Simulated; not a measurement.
Program: an electronic-structure code. Geometries: PBE0-D4/def2-TZVP. ΔE: electronic, gas phase. CCSD(T)/CBS adds triple-zeta CCSD(T) − MP2 to the extrapolated MP2 energy (def2 sets, frozen cores). DFT in def2-TZVPP. HSE06 is defined as in plane-wave codes. Each species was taken in one conformer, which may not be the lowest.

`CCOB(F)F` + CH₃NH₂ → `CNB(F)F` + `CCO`  (ligand exchange at a B–O bond)

`CCOB(F)F`:

Z-matrix (Å, degrees):
```
C
C 1 1.509
H 1 1.091 2 110.7
H 1 1.092 2 111.0 3 -120.6
H 1 1.092 2 110.0 3 119.8
O 2 1.426 1 110.9 3 56.6
H 2 1.093 1 110.9 3 179.0
H 2 1.092 1 110.9 3 -60.8
B 6 1.338 2 121.9 1 93.1
F 9 1.329 6 122.9 2 1.4
F 9 1.321 6 119.5 2 -178.7
```

CH₃NH₂:

Z-matrix (Å, degrees):
```
C
N 1 1.453
H 1 1.092 2 109.4
H 1 1.100 2 115.4 3 -121.6
H 1 1.092 2 109.4 3 116.8
H 2 1.012 1 110.6 3 62.6
H 2 1.012 1 110.6 3 -179.3
```

`CNB(F)F`:

Cartesian coordinates in Å:
```
C 0.993 -0.325 -0.498
N 0.082 0.191 0.496
B -1.297 0.308 0.361
F -1.926 -0.065 -0.752
F -2.042 0.800 1.350
H 1.526 -1.209 -0.136
H 0.431 -0.612 -1.386
H 1.733 0.425 -0.794
H 0.499 0.489 1.361
```

`CCO`:

Z-matrix (Å, degrees):
```
C
C 1 1.513
H 1 1.092 2 110.6
H 1 1.093 2 110.8 3 120.4
H 1 1.095 2 111.1 3 -120.1
O 2 1.413 1 112.9 3 56.8
H 2 1.099 1 110.2 3 -178.8
H 2 1.093 1 110.3 3 -60.9
H 6 0.961 2 108.2 1 58.8
```

```
           level  ΔE (kJ/mol)
     LDA (SPW92)          4.9
         BLYP-D4         12.0
        HSE06-D4          9.1
           BHLYP         13.5
     HF/def2-SVP         18.5
CCSD(T)/def2-SVP         18.6
  MP2/def2-QZVPP         12.9
    HF/CBS(def2)         19.8
```

**Question.** What does CCSD(T)/CBS give? (An estimate is asked.)

**Answer.** The calculation gave: +13.3 kJ/mol. The listed levels differ from it by -8.4, -1.3, -4.2, 0.2, 5.2, 5.3, -0.4, 6.5 kJ/mol.

Largest T1 diagnostic among the species: 0.012.

Leaving LDA and LC-ωPBE aside and taking each functional with its dispersion term where it has one, the values, not all of them listed here, spread over 8.3 kJ/mol, from PBE-D4 to B97M-V. At CCSD(T), def2-SVP lies +5.3 kJ/mol from the extrapolated value and def2-TZVPP +1.1 kJ/mol. In def2-TZVPP, CCSD(T) changes the Hartree–Fock value by −4.6 kJ/mol (the triples alone add −0.1 kJ/mol) and MP2 changes it by −5.7 kJ/mol.

CCSD(T)/CBS has its own doubt, a few kJ/mol and more with outer-core shells, so smaller differences from it don't rank the levels.

Wall-clock times of runs on species here (7 to 11 atoms): BLYP-D4/def2-TZVPP single point (4 runs), 0.9 to 3.2 s each; PBE0-D4/def2-TZVPP single point (4 runs), 1.1 to 4.5 s each; CCSD(T)/def2-SVP single point (4 runs), 0.6 to 14 s each; B97M-V/def2-TZVPP single point (4 runs), 3.6 to 15 s each; PBE0-D4/def2-TZVP relaxation (4 runs), 4.4 to 57 s each; PBE0-D4/def2-TZVP vibrational analysis (4 runs), 25 s to 4.2 min each. They ran on 2 to 4 threads of Arm Neoverse N1 (where recorded). Some hosts were shared, so the times are rough. The program was a development build.
